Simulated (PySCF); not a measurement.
How methods differ on the ionisation energy of Th⁷⁶⁺

Th⁷⁶⁺ [Ne] 3s2 3p2 (3P) → Th⁷⁷⁺ [Ne] 3s2 3p1 (2P), as a difference of total energies. Computed with PySCF 2.14 in an uncontracted even-tempered set (16 s from 26 bohr⁻², ratio 2.5; 10 p from 34 bohr⁻², ratio 2.5; 4 d from 130 bohr⁻², ratio 2.7; 4 f from 190 bohr⁻², ratio 2.7), with the non-relativistic Hamiltonian (point nucleus). Correlated levels: outer shells: 1s2 frozen; virtual orbitals above 40 to 60 times the deepest correlated orbital energy dropped. The calculations carry no spin-orbit coupling.

| method | ionisation energy (eV) |
| --- | --- |
| UHF | 9610.0 |
| LDA | 9611.5 |
| PBE | 9612.9 |
| PBE0 | 9612.5 |
| r2SCAN | 9612.7 |
| B2PLYP | 9612.0 |
| M06-2X | 9613.4 |
| MP2 (outer shells) | 9609.6 |
| SCS-MP2 (outer shells) | 9609.2 |

Spin-orbit coupling is strong in these open shells (close to jj coupling). The scalar numbers leave it out and a first-order estimate fails, so it can dominate the gap to the real levels.

The gap to the reference is mostly relativistic.

For comparison: 10790 ± 110 eV (theoretical estimate listed by NIST; NIST Atomic Spectra Database, ionization energies).
